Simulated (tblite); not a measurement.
C₆H₆N (SMILES Nc1c[c]ccc1), doublet, geometry from GFN2-xTB; GFN1-xTB with ALPB(water) run with tblite.

tblite was given this input:
```
$ tblite run mol.xyz --method gfn1 --charge 0 --spin 1 --alpb water --json tblite.json --no-restart

# file mol.xyz
13

N      2.25848506     0.30454530     0.09464035
C      0.89426149     0.11123477    -0.00030086
C      0.38031956    -1.03938007    -0.62176346
C     -0.96710454    -1.21532981    -0.62123305
C     -1.87854267    -0.36251902    -0.07013873
C     -1.36589402     0.78233125     0.53805143
C     -0.00477133     1.01153294     0.57176580
H      2.56320261     1.25158448     0.25473652
H      2.82685067    -0.20926552    -0.55942857
H      1.05605836    -1.74803684    -1.07890025
H     -2.94045527    -0.54861779    -0.09584477
H     -2.04410231     1.49403119     0.98741667
H      0.37943953     1.90126711     1.05125139
```

### Question
Predict the main parts of the log of this tblite run.

### Answer

```
xTB calculator
 | screened Coulomb repulsion
 | Coulomb electrostatics
 |  * isotropic Klopman-Ohno-Mataga-Nishimoto electrostatics
 |  * onsite third-order electrostatics
 | DFT-D3(BJ) dispersion correction
 | Interactions (3)
 | [1] alpb/gbsa reaction field model
 | [2] cds contribution to solvation
 | [3] empirical free energy shift and standard state/solvent correction

halogen bonding energy    0.0000000000000E+00 Eh
repulsion energy          3.2843580128387E-01 Eh
dispersion energy        -5.4467197559927E-03 Eh
interaction energy        2.9338872281384E-04 Eh
number of electrons       3.5000000000000E+01 e
integral cutoff           1.9731147476801E+01 bohr

------------------------------------------------------------
  cycle        total energy    energy error   density error
------------------------------------------------------------
      1     -19.00314474246  -1.9326427E+01   6.9805590E-01
      2     -19.02363926913  -2.0494527E-02   4.0947140E-01
      3     -19.02351774247   1.2152666E-04   4.0757583E-02
      4     -19.02493713954  -1.4193971E-03   1.0566647E-02
      5     -19.02510641187  -1.6927233E-04   1.7684291E-03
      6     -19.02511066757  -4.2556958E-06   5.9311308E-04
      7     -19.02511083665  -1.6908659E-07   2.1121327E-04
      8     -19.02511085383  -1.7173701E-08   5.2541356E-05
      9     -19.02511085578  -1.9502515E-09   1.2917810E-06
------------------------------------------------------------

electronic energy        -1.9348393326027E+01 Eh
total energy             -1.9025110855777E+01 Eh

Post processing:
 | Mayer-Wiberg bond orders

[Info] JSON dump of results written to 'tblite.json'
```
